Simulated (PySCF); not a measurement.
Calculated properties of `[SiH3]C[SiH2]O[SiH3]`

CH10OSi3.
Numbering: `[SiH3:1][CH2:2][SiH2:3][O:4][SiH3:5]` (hydrogens: H6, H7, H8 on Si1; H9, H10 on C2; H11, H12 on Si3; H13, H14, H15 on Si5)

Among its groups: Si–H bond, siloxane link and C–Si bond.

From PBE0-D3(BJ)/def2-SVP geometry optimisation, gas phase (PySCF):

| Quantity | Value |
| --- | --- |
| Rotational constants A, B, C | 12.776, 0.730, 0.711 GHz |

PBE0/def2-SVPD ground state and vertical TDDFT (core frozen in the response) (PySCF):

| Quantity | Value |
| --- | --- |
| Dipole moment | 0.50 D |
| HOMO energy | -8.55 eV |
| LUMO energy | -0.17 eV |
| HOMO–LUMO gap | 8.38 eV |
| Lowest singlet excitation | 7.01 eV (177 nm, f = 0.001) |
| Strongest line among the 6 lowest singlet transitions | S5 at 7.88 eV (157 nm, f = 0.036) |
| Static isotropic polarisability | 97.7 au |
| Electronic spatial extent ⟨r²⟩ about the centre of nuclear charge | 1605 bohr² |

Monoisotopic mass from the formula: 122.0039 u.

The rotational constants make it an asymmetric top with κ = (2B − A − C)/(A − C) = -1.00, nearer the prolate limit (−1). The dipole equals about 1.7 × 10⁻³⁰ C·m (1 D = 3.33564 × 10⁻³⁰ C·m). The polarisability is 14.47 Å³ as a volume (1 au = 0.148185 Å³), or 1.48 au for each of the 66 electrons. No computed singlet falls in the visible range (750 to 380 nm, 1.65 to 3.26 eV); S1 lies 3.75 eV above its blue end. In wavenumbers S1 is 56500 cm⁻¹ (1 eV = 8065.54 cm⁻¹). With B = h/(8π²I), that is 505.379 GHz u Å² over I, the principal moments of inertia are 39.6, 692.6 and 711.0 u Å² (most abundant isotopes). The largest Löwdin shares of the HOMO are 0.30 on O4, 0.15 on Si3, 0.13 on H11 and 0.10 on Si5.

Conformer computed: `[SiH3:1][CH2:2][SiH2:3][O:4][SiH3:5]`: Si1–C2–Si3–O4 176°, C2–Si3–O4–Si5 174°.

One conformer stands for the species.

Wall time of the runs with 15 atoms in the input: TDDFT PBE0/def2-SVPD, 27 s; PBE0-D3(BJ)/def2-SVP geometry optimisation, 85 s. They ran on one thread of Arm Neoverse V2. This isn't a like-for-like benchmark. The hosts were shared, so the times are rough.
